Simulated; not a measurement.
## Telling isomers of C2H9AlS apart by their spectra

These gas-phase data were calculated for one isomer of C2H9AlS at PBE0-D4/def2-SVP (harmonic, unscaled wavenumbers; equilibrium rotational constants with average atomic masses):

```
rotational constants            : 5.948, 2.31, 1.949 GHz
all wavenumbers above 1500 cm⁻¹ : 3214, 3209, 3133, 3124, 3085, 3032, 2701, 1880, 1859
```

Candidates:

(1) `[CH3][AlH2-][SH+]C`, a singlet
(2) `C[S+](C)[AlH3-]`, a singlet

Task: Which structure fits?

Result: Candidate (1). The band at 2701 cm⁻¹ lies where the S–H stretch is expected; (2) has no mode between 2500 and 2800 cm⁻¹.

The same quantities for all candidates:

```tsv
	rotational constants (GHz)	wavenumbers above 1500 cm⁻¹	E above the lowest, PBE0-D4/def2-SVP (kcal/mol)
(1)	5.948, 2.31, 1.949	3214, 3209, 3133, 3124, 3085, 3032, 2701, 1880, 1859	0.0
(2)	5.541, 2.806, 2.232	3201, 3200, 3192, 3188, 3069, 3066, 1883, 1879, 1840	5.5
```

Each candidate is one conformer. Programs: an electronic-structure code.

Run times: 4 timed runs behind this (inputs of 13 atoms) took 58 s to 2.5 min of wall time each, on 2 threads of Arm Neoverse V1. The hosts were shared, so the times are rough. The program was a development build.
